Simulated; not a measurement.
Reactions of C3H6FIn (`C=C(F)[CH2][InH2]`).

Program: an electronic-structure code. Geometries: PBE0-D4/def2-TZVP. ΔE: electronic, gas phase. CCSD(T)/CBS is the MP2 limit (def2-TZVPP, def2-QZVPP) plus CCSD(T) − MP2 in def2-TZVPP, frozen cores. This one scheme is used for every species. Double bonds are as drawn, so ΔE can hold a change between cis and trans. Functionals use def2-TZVPP. Triplets are unrestricted, without spin–orbit coupling. def2 core potentials past Kr. For In, Se outer-core shells are correlated without core-valence functions, which leaves a few kJ/mol of doubt a bond. Scalar relativity is left out up to krypton. Each species was taken in one conformer, which may not be the lowest. Close contacts that the SMILES don't draw, and that count in the energies: In···O 2.48 Å in `OC[CH2][InH2]`.

| reaction | CCSD/CBS(def2) (kJ/mol) | PBE0-D4 (kJ/mol) | MP2/CBS(def2) (kJ/mol) | B2PLYP (kJ/mol) | CCSD(T)/CBS(def2) (kJ/mol) |
| --- | --- | --- | --- | --- | --- |
| `C=C(F)[CH2][InH2]` → `C=[C](F)[InH2]` + `[CH2]` (triplet) | 450 | 461 | 479 | 450 | 461 |
| `C=C(F)[CH2][InH2]` + H₂ → `C=C[CH2][InH2]` + H–F | -87 | -73 | -98 | -72 | -88 |
| `C=C(F)[CH2][InH2]` + `OCC[SiH3]` → `OC[CH2][InH2]` + `C=C(F)C[SiH3]` | -14 | -9 | -16 | -9 | -16 |
| `C=C(F)[CH2][InH2]` + `C[S][AlH][OH]` → `C[S][AlH][O][InH2]` + `C=C(C)F` | -73 | -63 | -70 | -75 | -72 |
| `C=C(F)[CH2][InH2]` + H₂Se → `[SeH][InH2]` + `C=C(C)F` | -140 | -140 | -138 | -141 | -137 |
| `C=C(F)[CH2][InH2]` + H₂S → `C=C(F)CS` + `[InH3]` | 50 | 42 | 56 | 46 | 51 |
| `C=C(F)[CH2][InH2]` → `C=[C](F)[InH][CH3]` | -3 | 5 | -5 | -4 | -4 |
| `C=C(F)[CH2][InH2]` + H₂ → `C=C(C)F` + `[InH3]` | -33 | -36 | -15 | -37 | -26 |
| `C=C(F)[CH2][InH2]` + `F/C=C/F` → `C=C(F)/C(F)=C/F` + `[CH3][InH2]` | -5 | -13 | -6 | -11 | -7 |
| `C=C(F)[CH2][InH2]` → `[CH3][InH]/[CH]=C\F` | -17 | -9 | -21 | -17 | -18 |

Largest T1 diagnostic: 0.015, for `C[S][AlH][O][InH2]`.

Wall times of runs on species here (2 to 12 atoms): PBE0-D4/def2-TZVPP single point (22 runs), 0.05 to 4.7 s each; MP2/def2-QZVPP single point (15 runs), 4.3 to 31 s each; PBE0-D4/def2-TZVP relaxation (22 runs), 0.15 s to 3.1 min each; PBE0-D4/def2-TZVP vibrational analysis (21 runs), 0.15 s to 3.4 min each. They ran on 2 to 4 threads of various AMD EPYC, Arm Neoverse and Intel Xeon processors (where recorded). Some hosts were shared with other jobs. The program was a development build.
